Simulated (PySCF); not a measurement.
**Finite-field polarisability of B⁺ (boron, charge +1)**

[He] 2s2, closed-shell 1S. All numbers are calculated (PySCF 2.14, scalar relativity by spin-free X2C-1e, in x2c-TZVPPall with one added diffuse shell each of s, p, d type (6s4p3d1f, 40 functions)). Frozen: 1s2. Energy changes in a uniform field (μhartree):

```tsv
axis	F (au)	HF	MP2	CCSD	CCSD(T)
x	0.0042	-99.908	-94.550	-85.061	-85.061
x	0.0084	-399.690	-378.263	-340.332	-340.332
```

Question: Derive α along x at CCSD(T) from the two fields.

Answer: With ΔE = −αF²/2 − γF⁴/24, α = −(16 ΔE(F) − ΔE(2F))/(6F²) = 9.643 bohr³.

Question: And the mean polarisability at each level?

Answer: HF 11.33, MP2 10.72, CCSD 9.643, CCSD(T) 9.643 bohr³.
